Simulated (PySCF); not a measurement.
## Radial density of Rf⁵⁹⁺ (rutherfordium, charge +59)

PW91, [Kr] 4d9, 2D determinant. Computed with PySCF 2.14 in an even-tempered Gaussian basis (18 s from 8.9 bohr⁻², ratio 2.5; 14 p from 12 bohr⁻², ratio 2.5; 8 d from 12 bohr⁻², ratio 2.5; 4 f from 55 bohr⁻², ratio 2.7; 3 g from 83 bohr⁻², ratio 2.7), with scalar relativity by spin-free X2C-1e.

| r (bohr) | 4πr²ρ (e/bohr) | 4πr²(ρα − ρβ) |
| --- | --- | --- |
| 0.0114 | 139.7 | 0.0041 |
| 0.0192 | 153.1 | 0.0491 |
| 0.0323 | 212.1 | 0.3804 |
| 0.0543 | 171.4 | 1.5659 |
| 0.0913 | 197.3 | 1.6939 |
| 0.154 | 105.2 | 0.3097 |
| 0.258 | 94.12 | 5.0482 |
| 0.435 | 12.50 | 0.7798 |
| 0.731 | 0.03217 | 0.0025 |

Densities and radii are taken from the X2C orbitals without a picture-change correction, which distorts them close to the nucleus.

Spin-orbit coupling, absent here, splits the open shell strongly.
